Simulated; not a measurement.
Program: an electronic-structure code. Geometries: PBE0-D4/def2-TZVP. ΔE: electronic, gas phase. CBS: MP2 limit from def2 TZ/QZ plus the TZ coupled-cluster correction, frozen cores. This one scheme is used for every species. Functionals use def2-TZVPP. One conformer a species, not always the lowest.

`N[SiH2]C(F)[SiH3]` + H₂S → `FC([SiH3])[SiH2]S` + NH₃  (ligand exchange at the Si–N bond)

```json
{"level": "ωB97X-V", "ΔE (eV)": "-0.09"}
{"level": "ωB97M-V", "ΔE (eV)": "-0.09"}
{"level": "r2SCAN", "ΔE (eV)": "-0.13"}
{"level": "HF/def2-TZVPP", "ΔE (eV)": "0.00"}
{"level": "MP2/def2-TZVPP", "ΔE (eV)": "-0.12"}
{"level": "MP2/def2-QZVPP", "ΔE (eV)": "-0.13"}
{"level": "HF/CBS(def2)", "ΔE (eV)": "0.02"}
{"level": "MP2/CBS(def2)", "ΔE (eV)": "-0.14"}
```

**Question.** What does CCSD(T)/CBS give? (Estimate.)

**Answer.** Computed: -0.11 eV. The listed levels differ from it by 0.02, 0.02, -0.02, 0.11, -0.01, -0.02, 0.13, -0.03 eV.

Largest T1 diagnostic among the species: 0.012.

In def2-TZVPP, CCSD(T) changes the Hartree–Fock value by −0.10 eV (the triples alone add −0.03 eV) and MP2 changes it by −0.12 eV.

CCSD(T)/CBS has its own doubt, a few kJ/mol and more with outer-core shells, so smaller differences from it don't rank the levels.

Wall-clock times of runs on species here (3 to 13 atoms): B97M-V/def2-TZVPP single point (2 runs), 0.55 to 1.2 s each on 2 threads; CCSD(T)/def2-TZVPP single point (4 runs), 0.3 s to 4.6 min each on 2 to 4 threads. They ran on various AMD EPYC, Arm Neoverse and Intel Xeon processors (where recorded). Some hosts were shared, so the times are rough. The program was a development build.
